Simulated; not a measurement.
Reactions of `CB[SiH2]SC`.

Program: an electronic-structure code. Geometries: PBE0-D4/def2-TZVP. ΔE: electronic, gas phase. CCSD(T)/CBS adds triple-zeta CCSD(T) − MP2 to the extrapolated MP2 energy (def2 sets, frozen cores). This one scheme is used for every species, atoms too. Open shells (•) are unrestricted, without spin–orbit coupling. Spin–orbit coupling would lower the free atoms: a little for B, C, S, Si. For Br outer-core shells are correlated without core-valence functions, so the limit isn't a true one: a few kJ/mol of doubt a bond, and 10 to 20 or more in all where bonds break to atoms. Scalar relativity is left out up to krypton. Each species was taken in one conformer, which may not be the lowest.

(1) Order these by ΔE at CCSD(T)/CBS, lowest first. (Best estimate.)
A. `CB[SiH2]SC` + `OBF` → `CBBF` + `CS[SiH2]O`
B. `CB[SiH2]SC` + `CC` → `CC[SiH2]SC` + `BC`
C. `CB[SiH2]SC` + H₂S → `CS[SiH2]S` + `BC`
D. `CB[SiH2]SC` + `CNC` → `CBN(C)C` + `CS[SiH3]`
E. `CB[SiH2]SC` + `C=C(Br)OC` → `CO[SiH2]SC` + `C=C(Br)BC`
F. `CB[SiH2]SC` + H₂O → `CBO` + `CS[SiH3]`
G. `CB[SiH2]SC` → B• + 2 C• + 9 H• + S• + Si•
H. `CB[SiH2]SC` → `[CH2]` (triplet) + `CB[SiH2]S`

Largest T1 diagnostic: 0.014, for B•.

Results:

(1) E (-207.6 kJ/mol), D (-167.8 kJ/mol), F (-158.2 kJ/mol), C (-79.3 kJ/mol), B (-9.3 kJ/mol), A (+63.2 kJ/mol), H (+423.4 kJ/mol), G (+4891.1 kJ/mol).

Wall-clock times of runs on species here: PBE0-D4/def2-TZVP vibrational analysis (17 runs), 0.8 s to 4.3 min each. They ran on 2 to 4 threads of various AMD EPYC and Arm Neoverse processors (where recorded), plus one NVIDIA H100 GPU for 2 of the runs. Some shared hosts and GPUs; development build.
